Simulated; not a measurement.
`CC[SiH2]F` + NH₃ → `CC[SiH2]N` + H–F at 298.15 K and 1 bar (ligand exchange at the Si–F bond).

Gas-phase electronic energies from the program, PBE0-D4/def2-TZVP geometries. CBS: MP2 limit from def2 TZ/QZ plus the TZ coupled-cluster correction, frozen cores. This one scheme is used for every species. One conformer a species, not always the lowest.

| species | CCSD(T)/CBS energy (Eh) | H − E (kJ/mol) | S (J/(mol·K)) |
| --- | --- | --- | --- |
| `CC[SiH2]F` | -469.26003 | 242.2 | 319.4 |
| NH₃ | -56.50880 | 100.5 | 192.4 |
| `CC[SiH2]N` | -425.33899 | 305.3 | 336.4 |
| H–F | -100.39570 | 33.5 | 173.6 |

H − E and S are ideal-gas, rigid-rotor, harmonic terms from PBE0-D4/def2-TZVP, for one conformer and one mirror image of each species. 1 Eh = 2625.50 kJ/mol, R = 8.31446 J/(mol·K).

By hand: ΔE, ΔH, ΔS and ΔG.

ΔE = (-425.33899) + (-100.39570) − (-469.26003) − (-56.50880) = 0.03414 Eh = 89.6 kJ/mol. Δ(H − E) = 305.3 + 33.5 − 242.2 − 100.5 = -3.9, so ΔH = 85.7 kJ/mol. ΔS = 336.4 + 173.6 − 319.4 − 192.4 = -1.8 J/(mol·K). ΔG = 85.7 − 298.15 × (-1.8)/1000 = 86.2 kJ/mol.

By hand: the equilibrium constant, and the temperature at which ΔG would vanish if ΔH and ΔS stayed fixed.

log₁₀ K = −ΔG/(RT ln 10) = -15.1. ΔH and −TΔS have one sign here, so there is no such temperature.

The number of gas molecules stays the same, so ΔS is small and ΔH decides. A doubt of 5 kJ/mol in ΔE shifts log₁₀ K by 0.9 here. Other conformers and mirror images would add mixing entropy, several J/(mol·K) or more a flexible species. These are equilibria of isolated gas molecules and say nothing of rates. Largest T1 diagnostic: 0.010 (customary marks: 0.02 for closed shells, 0.045 for open ones).

ΔS is within the doubt of such terms, so its sign, and with it that verdict, could turn.

Wall times of runs on species here (2 to 13 atoms): PBE0-D4/def2-TZVP relaxation (4 runs), 0.76 to 25 s each on 2 to 4 threads, plus one NVIDIA H100 GPU for one of the runs; PBE0-D4/def2-TZVP vibrational analysis (4 runs), 1.2 s to 2.2 min each on 2 to 4 threads, plus one NVIDIA H100 GPU for one of the runs. They ran on AMD EPYC 7R13 or Arm Neoverse V1 (where recorded). Some hosts and some GPUs were shared, so the times are rough. The program was a development build.
